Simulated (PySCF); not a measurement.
Shapes and spin states of AuN₂⁻

Method: PBE0/[Au def2-SVPD with ECP60, N def2-SVPD], scalar-relativistic core potentials, density fitting, no spin–orbit coupling, PySCF.

Relaxations began from a few typed shapes and spin states; open shells are unrestricted. The search is not exhaustive: other isomers or separated fragments can lie lower, and high-lying points may rest on an excited occupation.

**Question.** Which is the lowest minimum found?
A. quintet C2v: Au–N 2.253 Å (×2), N–N 1.430 Å; Au–N–N 71.5° (×2), N–Au–N 37.0°
B. singlet (closed shell, unstable to spin polarisation) D∞h: Au–N 1.769 Å (×2); N–Au–N 180.0°
C. triplet C2v: Au–N 2.464 Å (×2), N–N 1.171 Å; Au–N–N 76.3° (×2), N–Au–N 27.5°

**Answer.** C. The others lie at 382.6 (quintet C2v), 410.5 (singlet D∞h) kJ/mol above it.

Starts that fell apart ended at -243 kJ/mol on the same scale (coarser grid).

For the lowest minimum: the highest occupied level lies above zero, a sign of self-interaction error or too small a basis; response properties are unreliable. With open d or f shells other occupations or spin states may lie lower. The lowest empty level of this anion is unbound, so it and the gap depend on the basis. No spin–orbit coupling is included, which matters more the heavier the element.

Cost: 4 timed runs behind this (inputs of 3 atoms) took 6.1 to 14 s of wall time each, on 4 threads (processor not recorded).
